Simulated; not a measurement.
The structure below was handed to an optimiser as a first guess. C2H9NSi (intended: SMILES C[SiH2]CN), all coordinates scaled by 0.85.

```xyz
13

C      1.0673     0.8254    -0.7342
Si     0.3616    -0.5893    -0.5938
C     -0.5272    -0.6274     0.7254
N     -1.4480     0.1975     0.6425
H      1.5902     0.9929     0.0324
H      1.6201     0.8251    -1.4981
H      0.4125     1.4981    -0.8219
H      1.2370    -1.4783    -0.5238
H     -0.3615    -0.7969    -1.5918
H      0.0154    -0.4407     1.4763
H     -0.8870    -1.4957     0.8145
H     -1.1003     1.0113     0.7282
H     -1.9802     0.0780     1.3443
```
Charge 0, spin multiplicity 1.

**Question.** Describe the outcome of relaxing it with PBE0/def2-TZVP, restricted.

**Answer.** After 11 energy evaluations the energy has fallen by 9.24 eV and the intended bonds are there. The end point (C1): minimum.

Final geometry:
Bonds (Å): C1–Si2 1.874, C1–H5 1.093, C1–H6 1.093, C1–H7 1.093, Si2–C3 1.887, Si2–H8 1.492, Si2–H9 1.489, C3–N4 1.460, C3–H10 1.102, C3–H11 1.095, N4–H12 1.012, N4–H13 1.012; angles (°): Si2–C1–H5 111.3, Si2–C1–H6 110.6, Si2–C1–H7 111.0, H5–C1–H6 107.8, H5–C1–H7 108.4, H6–C1–H7 107.5, C1–Si2–C3 111.4, C1–Si2–H8 109.7, C1–Si2–H9 109.6, C3–Si2–H8 108.2, C3–Si2–H9 109.7, H8–Si2–H9 108.2, Si2–C3–N4 110.9, Si2–C3–H10 109.6, Si2–C3–H11 106.6, N4–C3–H10 114.7, N4–C3–H11 108.6, H10–C3–H11 106.0, C3–N4–H12 110.8, C3–N4–H13 111.2, H12–N4–H13 106.8.

Bonds are judged by distance (1.2 times the sum of covalent radii, 1.32 for bridging hydrogen, 1.5 where pieces are held stiffly; atoms across a flat four-ring of two O, N, S or halogen bridges, and doubly bridged s-block atoms, are not joined).
